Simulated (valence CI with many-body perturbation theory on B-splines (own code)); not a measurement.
## Level structure of Lv³⁴⁺

Method: relativistic CI+MBPT: four valence electrons over a frozen Dirac-Fock core [Xe] 4f14 5d10, radial functions for each j: 7 s, 7 p, 7 d, 7 f, 4 g, 2 h, with the one-electron correlation potential Σ1 (screened to all orders), the two-electron term Σ2, the three-electron term Σ3, Breit, model QED; selected single and double excitations, second order for the rest, scaled by the run's own slope (own B-spline code, finite nucleus).

The last digits are not significant, and no measured levels were compared; by estimate large intervals hold to a few tenths of a per cent, small ones and those within an open d or f shell to about a per cent. The start configuration was taken from a lighter ion of the sequence.

Levels 136 to 180 of 193, with energies above the lowest level, (5f5/2^4) J=4. "Leading %" is the weight of the configuration and term that name the level; weights of strongly mixed levels are sums over their largest components and can fall short. In the jj column 3d3/2^4 stands for four electrons in 3d with j = 3/2. Lifetimes count E1, E2, E3, M1 and M2 decay at the calculated energies, and are blank where another channel may lead or the interval is too uncertain; long ones can be off by a factor of two.

| No. | Configuration | Term | J | E (eV) | Leading % | Lifetime | Leading jj |
| --- | --- | --- | --- | --- | --- | --- | --- |
| 136 | 5f3 6s | 3G° | 4 | 44.060 | 34 | 555 ns | 5f5/2 5f7/2^2 6s (95 %) |
| 137 | 5f3 6s | 5G° | 5 | 44.134 | 36 | 763 ns | 5f5/2 5f7/2^2 6s (95 %) |
| 138 | 5f4 | 3K | 8 | 44.202 | 48 |  | 5f7/2^4 (96 %) |
| 139 | 5f3 6s | 3I° | 7 | 44.501 | 44 | 973 ns | 5f5/2 5f7/2^2 6s (97 %) |
| 140 | 5f3 6s | 3S° | 1 | 44.603 | 35 | 1.89 μs | 5f5/2 5f7/2^2 6s (98 %) |
| 141 | 5f3 6s | 1H° | 5 | 45.057 | 38 | 479 ns | 5f5/2 5f7/2^2 6s (90 %) |
| 142 | 5f3 6s | 3P° | 0 | 45.192 | 69 | 659 ns | 5f5/2 5f7/2^2 6s (100 %) |
| 143 | 5f3 6s | 3D° | 3 | 45.358 | 42 | 721 ns | 5f5/2 5f7/2^2 6s (96 %) |
| 144 | 5f4 | 1G | 4 | 45.424 | 62 | 16.0 μs | 5f5/2 5f7/2^3 (65 %) |
| 145 | 5f2 6s2 | 3F | 2 | 45.475 | 53 | 908 ns | 5f5/2^2 6s^2 (83 %) |
| 146 | 5f3 6s | 3I° | 6 | 45.553 | 39 | 1.65 μs | 5f5/2 5f7/2^2 6s (96 %) |
| 147 | 5f4 | 3F | 3 | 45.765 | 66 | 13.0 μs | 5f5/2 5f7/2^3 (96 %) |
| 148 | 5f3 6s | 3G° | 4 | 46.011 | 33 | 691 ns | 5f5/2 5f7/2^2 6s (94 %) |
| 149 | 5f3 6s | 1D° | 2 | 46.102 | 44 | 451 ns | 5f5/2 5f7/2^2 6s (96 %) |
| 150 | 5f3 6s | 1P° | 1 | 46.260 | 26 | 548 ns | 5f5/2 5f7/2^2 6s (98 %) |
| 151 | 5f4 | 1H | 5 | 46.264 | 42 | 13.2 μs | 5f5/2 5f7/2^3 (57 %) |
| 152 | 5f4 | 1I | 6 | 46.298 | 63 | 10.1 μs | 5f5/2 5f7/2^3 (93 %) |
| 153 | 5f3 6s | 3I° | 7 | 46.336 | 82 | 1.22 μs | 5f5/2 5f7/2^2 6s (99 %) |
| 154 | 5f3 6s | 3L° | 9 | 46.673 | 100 | 1.33 μs | 5f5/2 5f7/2^2 6s (100 %) |
| 155 | 5f3 6s | 5D° | 2 | 46.712 | 36 | 780 ns | 5f5/2 5f7/2^2 6s (98 %) |
| 156 | 5f4 | 1D | 2 | 46.930 | 32 | 6.01 μs | 5f7/2^4 (86 %) |
| 157 | 5f3 6s | 3I° | 5 | 47.111 | 34 | 736 ns | 5f5/2 5f7/2^2 6s (98 %) |
| 158 | 5f3 6s | 1I° | 6 | 47.437 | 65 | 963 ns | 5f5/2 5f7/2^2 6s (96 %) |
| 159 | 5f4 | 3P | 1 | 47.438 | 83 | 6.06 μs | 5f5/2 5f7/2^3 (96 %) |
| 160 | 5f3 6s | 3F° | 3 | 47.808 | 38 | 552 ns | 5f5/2 5f7/2^2 6s (97 %) |
| 161 | 5f3 6s | 3D° | 1 | 47.814 | 74 | 394 ns | 5f5/2 5f7/2^2 6s (96 %) |
| 162 | 5f3 6s | 1L° | 8 | 47.946 | 61 | 847 ns | 5f5/2 5f7/2^2 6s (98 %) |
| 163 | 5f4 | 3H | 5 | 48.126 | 44 | 14.7 μs | 5f7/2^4 (51 %) |
| 164 | 5f3 6s | 3D° | 2 | 48.308 | 42 | 338 ns | 5f5/2 5f7/2^2 6s (96 %) |
| 165 | 5f3 6s | 3F° | 4 | 48.329 | 35 | 557 ns | 5f5/2 5f7/2^2 6s (79 %) |
| 166 | 5f4 | 1S | 0 | 48.782 | 63 | 4.45 μs | 5f5/2 5f7/2^3 (35 %) |
| 167 | 5f4 | 1D | 2 | 49.206 | 55 | 3.56 μs | 5f5/2 5f7/2^3 (45 %) |
| 168 | 5f3 6s | 3D° | 3 | 49.821 | 38 | 249 ns | 5f5/2 5f7/2^2 6s (89 %) |
| 169 | 5f3 6s | 3G° | 5 | 49.916 | 72 | 412 ns | 5f5/2 5f7/2^2 6s (92 %) |
| 170 | 5f3 6s | 3G° | 4 | 50.542 | 49 | 460 ns | 5f5/2 5f7/2^2 6s (92 %) |
| 171 | 5f4 | 3H | 6 | 50.955 | 51 | 11.5 μs | 5f7/2^4 (89 %) |
| 172 | 5f4 | 3F | 4 | 51.309 | 43 | 14.7 μs | 5f7/2^4 (90 %) |
| 173 | 5f3 6s | 1G° | 4 | 51.551 | 53 | 303 ns | 5f5/2 5f7/2^2 6s (90 %) |
| 174 | 5f3 6s | 1F° | 3 | 51.884 | 36 | 348 ns | 5f5/2 5f7/2^2 6s (92 %) |
| 175 | 5f2 6s2 | 3P | 0 | 51.943 | 57 | 1.61 μs | 5f5/2^2 6s^2 (75 %) |
| 176 | 5f4 | 1G | 4 | 52.120 | 33 | 8.98 μs | 5f7/2^4 (76 %) |
| 177 | 5f3 6s | 3K° | 8 | 53.081 | 52 | 1.15 μs | 5f7/2^3 6s (90 %) |
| 178 | 5f2 6s2 | 3H | 5 | 54.350 | 93 | 1.40 μs | 5f5/2 5f7/2 6s^2 (93 %) |
| 179 | 5f3 6s | 3G° | 5 | 54.920 | 50 | 765 ns | 5f7/2^3 6s (93 %) |
| 180 | 5f3 6s | 3I° | 7 | 55.010 | 41 | 511 ns | 5f7/2^3 6s (96 %) |

Where two levels of one J and parity lie close, their mixing, g and order are uncertain.

The calculation behind this took 3.5 min on one thread of Intel Xeon at 2.3 GHz. The host was shared, so the time is rough.
